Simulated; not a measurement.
AlH2(nPr) (C3H9Al). Charge 0, multiplicity 1. Geometry r2SCAN-D4/def2-SVP; atoms count from 1.

```tsv
atom	x (Å)	y (Å)	z (Å)
Al1	1.0682	0.2666	-2.1403
H2	2.4582	-0.4587	-2.4317
H3	0.1336	0.6514	-3.3739
C4	0.4789	0.6129	-0.2956
C5	-0.4095	-0.5114	0.2789
C6	-0.8717	-0.2428	1.7096
H7	-0.0827	1.5664	-0.2525
H8	1.3568	0.7486	0.3650
H9	0.1347	-1.4752	0.2553
H10	-1.2995	-0.6568	-0.3629
H11	-1.4563	0.6906	1.7642
H12	-1.5023	-1.0597	2.0974
H13	-0.0083	-0.1317	2.3865
```

Estimate the Mulliken populations from the PBE0/def2-TZVP orbitals of the program.


```json
{"atom": "Al1", "charge (e)": "0.39"}
{"atom": "H2", "charge (e)": "-0.11"}
{"atom": "H3", "charge (e)": "-0.11"}
{"atom": "C4", "charge (e)": "-0.39"}
{"atom": "C5", "charge (e)": "-0.23"}
{"atom": "C6", "charge (e)": "-0.36"}
{"atom": "H7", "charge (e)": "0.12"}
{"atom": "H8", "charge (e)": "0.12"}
{"atom": "H9", "charge (e)": "0.11"}
{"atom": "H10", "charge (e)": "0.11"}
{"atom": "H11", "charge (e)": "0.11"}
{"atom": "H12", "charge (e)": "0.12"}
{"atom": "H13", "charge (e)": "0.11"}
```
Mulliken values and Mayer orders depend strongly on the basis.

And the Mayer bond orders between bonded heavy atoms (over 0.3)?

Al1–C4 0.95 (1.97 Å); C4–C5 1.01 (1.54 Å); C5–C6 1.00 (1.53 Å).
